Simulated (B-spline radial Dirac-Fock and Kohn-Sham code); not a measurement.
# Cf⁵⁺: non-radiative channels of the 2s vacancy

System: the Cf⁵⁺ ion, [Rn] 5f7.

These are calculated numbers from a B-spline atomic structure program; the model is one-electron (LDA, Dirac) transition rates at Dirac-Fock energies. Kinetic energies are configuration averages from the vacuum level; the two-hole energies are estimated from single-hole states.

```csv
transition,kinetic energy (eV),width (meV),share (%)
L1-L2N6,245.5,196,1.4
L1-L2N7,262.4,263,1.9
L1-L2O1,381.1,93.3,0.7
L1-L3M3,779.1,420,3.0
L1-L3M4,1395.6,3380,24.6
L1-L3M5,1645.9,4020,29.2
L1-L3N1,4151.5,252,1.8
L1-L3N2,4339.6,101,0.7
L1-L3N3,4682.3,115,0.8
L1-L3N4,4980.6,557,4.0
L1-L3N5,5044.1,645,4.7
L1-L3N6,5446.6,334,2.4
L1-L3N7,5463.7,395,2.9
L1-L3O4,5871.9,115,0.8
L1-L3O5,5885.8,131,1.0
L1-M1M1,12294.4,89.0,0.6
L1-M1M2,12723.6,189,1.4
L1-M1M3,13960.7,255,1.8
L1-M1M4,14581.1,182,1.3
L1-M1M5,14820.5,210,1.5
L1-M2M5,15227.1,93.2,0.7
L1-M4M5,17092.1,278,2.0
L1-M5M5,17333.5,70.1,0.5
L1-M1N3,17824.5,68.0,0.5
```

Coster-Kronig rates are the weakest part of this model and often come out 1.5 to 2.5 times too large. The listed channels hold 90 % of the non-radiative rate. Summed by principal shells, of 13.8 eV in all: LLM 56.8 %, LLN 20.8 %, LMM 10.4 %, LLO 5.0 %, LMN 4.7 %, LMO 1.0 %.
